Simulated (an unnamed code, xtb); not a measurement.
One start relaxed at several levels (xtb for GFN2-xTB, else the unnamed code in def2-TZVP; the unnamed code runs restricted): Al2Cl4, start arrangement: three ligands on one centre, atom Al1.

```xyz
6

Al    -0.1718    -0.6381    -0.2030
Al     0.5761     0.9471     1.4655
Cl    -0.5181     0.4038    -2.1440
Cl    -2.0755    -1.5960     0.4539
Cl     1.3711    -2.2213    -0.4968
Cl     0.8182     3.1048     0.9242
```
Charge 0, spin multiplicity 1.

Bonds are judged by distance (1.2 times the sum of covalent radii, 1.32 for bridging hydrogen, 1.5 where pieces are held stiffly; atoms across a flat four-ring of two O, N, S or halogen bridges, and doubly bridged s-block atoms, are not joined).

```tsv
level	first stationary point	lowering from it (kcal/mol)	final structure	point group	Al–Al bonds (Å)	Al–Cl bonds (Å)	lowest mode (cm⁻¹)	rough cost (core-s, shared machine)
GFN2-xTB	minimum	0.0	three-dimensional, 6 bonds (1 Al with 3 neighbours, 1 Al with 4 neighbours, 3 Cl with 1 neighbour, 1 Cl with 2 neighbours)	Cs	2.496	2.023 to 2.317	39	-
PBE0-D3(BJ)	minimum	0.0	three-dimensional, 6 bonds (1 Al with 3 neighbours, 1 Al with 4 neighbours, 3 Cl with 1 neighbour, 1 Cl with 2 neighbours)	Cs	___	___	41	900
```

Q: Estimate the withheld PBE0-D3(BJ) entries.

A: 
- PBE0-D3(BJ), Al–Al bonds (Å): 2.476
- PBE0-D3(BJ), Al–Cl bonds (Å): 2.082 to 2.372

GFN2-xTB: Another start of this set ends 1.52 kcal/mol lower at this level ([Cl][Al]([Cl])[Al]([Cl])[Cl]; D2h).
PBE0-D3(BJ): Another start of this set ends 8.59 kcal/mol lower at this level ([Cl][Al]([Cl])[Al]([Cl])[Cl]; D2d).
